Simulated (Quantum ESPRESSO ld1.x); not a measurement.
Results of a calculation; reference values are marked as such.
All-electron atom: Np IV in [Rn] 5f2 6d0.5 7s1 7p0.5 (fractional occupations, a model configuration). Code: ld1.x of Quantum ESPRESSO 7.5. Model: scalar-relativistic Kohn-Sham, PBE, spin-unpolarised, spherical densities, point nucleus.

Unscreened Slater integrals over Kohn-Sham orbitals (cm^-1).

integral,value
"F0(7p,7p)",53061
"F2(7p,7p)",29545
"F0(7p,7s)",57676
"G1(7p,7s)",33961
"F0(7p,6d)",61935
"F2(7p,6d)",25510
"G1(7p,6d)",12375
"G3(7p,6d)",10323
"F0(7p,5f)",67478
"F2(7p,5f)",14886
"G2(7p,5f)",3912.8
"G4(7p,5f)",3624.3
"F0(7s,7s)",64801
"F0(7s,6d)",72089
"G2(7s,6d)",23994
"F0(7s,5f)",80621
"G3(7s,5f)",5729.6
"F0(6d,6d)",86175
"F2(6d,6d)",46736
"F4(6d,6d)",31688
"F0(6d,5f)",103720
"F2(6d,5f)",37650
"F4(6d,5f)",20755
"G1(6d,5f)",20481
"G3(6d,5f)",16271
"G5(6d,5f)",12558
"F0(5f,5f)",160930
"F2(5f,5f)",81106
"F4(5f,5f)",53175
"F6(5f,5f)",39094

Derived for the open shells (J is the average intra-shell exchange parameter used in DFT+U). 5f: F4/F2 = 0.656, F6/F2 = 0.482, J = (286 F2 + 195 F4 + 250 F6)/6435 = 6735 cm^-1. 6d: Racah B = F2/49 - 5 F4/441 = 594.5 cm^-1, C = 35 F4/441 = 2515 cm^-1, C/B = 4.23, F4/F2 = 0.678, J = (F2 + F4)/14 = 5602 cm^-1. 7p: J = F2/5 = 5909 cm^-1.

Timing: the run behind this needed 1.6 s on one thread of Intel Xeon at 2.6 GHz. The host was shared, so the time is rough.
